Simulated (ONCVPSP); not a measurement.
**Logarithmic derivatives: Mn, ONCV**

ONCVPSP 4.0.1 input, shortened (lines: element, Z, core and valence counts, functional; n l f; lmax; l rc ep ncon nbas qcut; lloc lpopt rc5 dvloc0; l nproj debl; icmod fcfact rcfact), PBE, scalar-relativistic:

```
  Mn 25.00    5    3        4      upf
    1    0    2.00
    2    0    2.00
    2    1    6.00
    3    0    2.00
    3    1    6.00
    3    2    5.00
    4    0    1.00
    4    1    1.00
    2
    0    2.25    0.00    3    6    2.40
    1    2.65    0.00    3    6    3.40
    2    1.30    0.00    4    9   12.20
    4    5    1.00    0.00
    0    3    0.90
    1    2    3.70
    2    1    3.50
    3    4.50    1.30
```

The phase is arctan(r·R′/R) of the radial function R(r), unwrapped; energies in Ha, scanned from -2 to 5 Ha. A pole is an energy at which the radial function vanishes at the test radius. The pseudo phase is shifted by a multiple of π to meet the all-electron one at the reference energy, and phase errors are pseudo minus all-electron; the curves can meet again beyond the range given. Levels narrower than the energy grid can be missing from the lists of poles.

| channel | radius (bohr) | reference energy (Ha) | poles, all-electron | poles, pseudo | unbroken range about the reference energy with phases within 0.05 rad | phase error 1 Ha above the reference energy (rad) |
| --- | --- | --- | --- | --- | --- | --- |
| s | 2.29 | -0.22 | 1.41 | 1.41 | below 3.4 | +0.000 |
| p | 2.69 | -0.08 | 1.11, 4.95 | 1.05, 2.96, 4.98 | below 1.7 | -0.013 |
| d | 1.32 | -0.31 | 0.88 | 0.91 | below 2.5 | +0.005 |

Note: no bound ghost flagged; GHOST(+) flagged for p at 80.4 eV, s at 459.1 eV.

Phases in the p channel:

```tsv
E (Ha)	all-electron	pseudo
-1.98	1.361	1.320
-1.80	1.319	1.303
-1.62	1.292	1.281
-1.44	1.264	1.255
-1.26	1.228	1.220
-1.08	1.182	1.175
-0.90	1.117	1.110
-0.72	1.019	1.012
-0.54	0.854	0.847
-0.36	0.544	0.539
-0.18	-0.029	-0.030
0.00	-0.674	-0.674
0.18	-1.058	-1.062
0.36	-1.260	-1.266
0.54	-1.378	-1.386
0.72	-1.457	-1.467
0.90	-1.516	-1.528
1.08	-1.564	-1.579
1.26	-1.606	-1.627
1.44	-1.648	-1.675
1.62	-1.693	-1.731
1.80	-1.747	-1.803
1.98	-1.819	-1.913
2.16	-1.931	-2.116
2.34	-2.142	-2.599
2.52	-2.633	-3.551
2.70	-3.530	-4.160
2.88	-4.089	-4.474
3.06	-4.321	-7.113
3.24	-4.438	-7.560
3.42	-4.508	-7.648
3.60	-4.556	-7.697
3.78	-4.591	-7.732
3.96	-4.618	-7.758
4.14	-4.640	-7.780
4.32	-4.659	-7.799
4.50	-4.676	-7.815
4.68	-4.691	-7.830
4.86	-4.705	-7.845
```

Timing: the ONCVPSP run behind this took 4.5 s on one thread (processor not recorded).
